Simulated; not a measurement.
`CS[CH2][ZnH]` + NH₃ → `[NH2][ZnH]` + `CSC` at 298.15 K and 1 bar (ligand exchange at a Zn–C bond).

Calculated with an electronic-structure code (gas phase, PBE0-D4/def2-TZVP geometries, no zero-point term in ΔE). CBS: MP2 limit from def2 TZ/QZ plus the TZ coupled-cluster correction, frozen cores. This one scheme is used for every species. Scalar relativity is left out up to krypton. One conformer a species, not always the lowest.

| species | CCSD(T)/CBS energy (Eh) | H − E (kJ/mol) | S (J/(mol·K)) |
| --- | --- | --- | --- |
| `CS[CH2][ZnH]` | -2255.84623 | 207.3 | 346.4 |
| NH₃ | -56.50880 | 100.5 | 192.4 |
| `[NH2][ZnH]` | -1834.88092 | 93.2 | 261.0 |
| `CSC` | -477.48821 | 214.0 | 283.0 |

H − E and S are ideal-gas, rigid-rotor, harmonic terms from PBE0-D4/def2-TZVP, for one conformer and one mirror image of each species. 1 Eh = 2625.50 kJ/mol, R = 8.31446 J/(mol·K).

By hand: ΔE, ΔH, ΔS and ΔG.

ΔE = (-1834.88092) + (-477.48821) − (-2255.84623) − (-56.50880) = -0.01410 Eh = -37.0 kJ/mol. Δ(H − E) = 93.2 + 214.0 − 207.3 − 100.5 = -0.6, so ΔH = -37.6 kJ/mol. ΔS = 261.0 + 283.0 − 346.4 − 192.4 = 5.2 J/(mol·K). ΔG = -37.6 − 298.15 × (5.2)/1000 = -39.2 kJ/mol.

By hand: the equilibrium constant, and the temperature at which ΔG would vanish if ΔH and ΔS stayed fixed.

log₁₀ K = −ΔG/(RT ln 10) = 6.9. ΔH and −TΔS have one sign here, so there is no such temperature.

The number of gas molecules stays the same, so ΔS is small and ΔH decides. A doubt of 5 kJ/mol in ΔE shifts log₁₀ K by 0.9 here. Other conformers and mirror images would add mixing entropy, several J/(mol·K) or more a flexible species. These are equilibria of isolated gas molecules and say nothing of rates. Largest T1 diagnostic: 0.016 (customary marks: 0.02 for closed shells, 0.045 for open ones).

ΔS is within the doubt of such terms, so its sign, and with it that verdict, could turn.

Wall-clock times of runs on species here (4 to 10 atoms): PBE0-D4/def2-TZVP relaxation (4 runs), 2.4 to 25 s each; PBE0-D4/def2-TZVP vibrational analysis (4 runs), 7.5 to 92 s each. They ran on 2 to 4 threads of AMD EPYC 7R13 or Arm Neoverse V2 (where recorded). Some hosts were shared, so the times are rough. The program was a development build.
